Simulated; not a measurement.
The numbers below are computed, except where a source is named.
All-electron atom: Lu3+ in [Xe] 4f13.5 5d0.5 (fractional occupations, a model configuration).

Level of theory: scalar-relativistic Kohn-Sham, MS2 meta-GGA, spin-polarised, spherical densities, finite nucleus; open shells are filled with parallel spins first (spin-orbit coupling, left out, can overturn this in heavy ions); meta-GGA in the generalised Kohn-Sham scheme; Fermi nuclear charge, rms radius 5.37 fm (a radial shooting solver on a logarithmic mesh with Libxc functionals).

Energy parts (eV):
total: -396178.11
kinetic: 432810.18
electron-nucleus: -974160.94
Hartree: 153289.11
exchange-correlation: -8116.46

Orbitals (lengths in bohr, moments of r in powers of bohr; <r^-3> diverges for s and p1/2; r(max) is where P^2 peaks):
| orbital | occ. | eigenvalue (eV) | <r^2> | <r^-3> | <1/r> | r(max) |
|---|---|---|---|---|---|---|
| 1s down | 1 | -63304.94 | 0.0005119 | - | 82.21 | 0.01213 |
| 1s up | 1 | -63304.94 | 0.0005119 | - | 82.21 | 0.01213 |
| 2s up | 1 | -10810.74 | 0.007911 | - | 19.19 | 0.06925 |
| 2s down | 1 | -10810.72 | 0.007911 | - | 19.19 | 0.06925 |
| 2p up | 3 | -9508.998 | 0.006494 | 16850 | 17.55 | 0.05662 |
| 2p down | 3 | -9508.978 | 0.006494 | 16850 | 17.55 | 0.05662 |
| 3s up | 1 | -2479.766 | 0.05155 | - | 7.100 | 0.1955 |
| 3s down | 1 | -2479.600 | 0.05154 | - | 7.100 | 0.1954 |
| 3p up | 3 | -2087.626 | 0.05220 | 3696 | 6.590 | 0.1930 |
| 3p down | 3 | -2087.429 | 0.05219 | 3697 | 6.591 | 0.1930 |
| 3d up | 5 | -1618.037 | 0.04347 | 482.7 | 6.233 | 0.1576 |
| 3d down | 5 | -1617.845 | 0.04346 | 482.8 | 6.234 | 0.1576 |
| 4s up | 1 | -521.2326 | 0.2572 | - | 2.997 | 0.4462 |
| 4s down | 1 | -520.6946 | 0.2572 | - | 2.997 | 0.4462 |
| 4p up | 3 | -392.2888 | 0.2924 | 839.4 | 2.734 | 0.4671 |
| 4p down | 3 | -391.7585 | 0.2924 | 839.1 | 2.734 | 0.4671 |
| 4d up | 5 | -224.1392 | 0.3464 | 93.12 | 2.423 | 0.4807 |
| 4d down | 5 | -223.6063 | 0.3465 | 93.07 | 2.422 | 0.4807 |
| 5s up | 1 | -90.2349 | 1.510 | - | 1.141 | 1.038 |
| 5s down | 1 | -89.8244 | 1.509 | - | 1.141 | 1.038 |
| 5p up | 3 | -60.0817 | 2.082 | 109.8 | 0.9580 | 1.184 |
| 5p down | 3 | -59.6255 | 2.077 | 110.1 | 0.9593 | 1.183 |
| 4f up | 7 | -40.1745 | 0.6376 | 14.25 | 1.856 | 0.4673 |
| 4f down | 6.5 | -39.6413 | 0.6379 | 14.24 | 1.856 | 0.4674 |
| 5d up | 0.5 | -26.2502 | 4.555 | 5.993 | 0.6412 | 1.619 |
| 5d down | 0 | -25.6685 | 4.529 | 6.049 | 0.6431 | 1.613 |
| 6s up | 0 | -25.0604 | 8.962 | - | 0.4492 | 2.591 |
| 6s down | 0 | -24.4067 | 8.921 | - | 0.4500 | 2.590 |
| 6p up | 0 | -18.6311 | 13.03 | 17.40 | 0.3717 | 3.142 |

The highest occupied level is 5d up at -26.250 eV. Summed over all electrons, <r^2> = 33.02 bohr^2, which gives a Langevin (diamagnetic) susceptibility term of -26.2 x 10^-6 cm^3/mol. The electron density at the nucleus is 1.176e+06 e/bohr^3 (large components only).

The calculation behind this needed 0.34 s of wall time on one thread (processor not recorded).
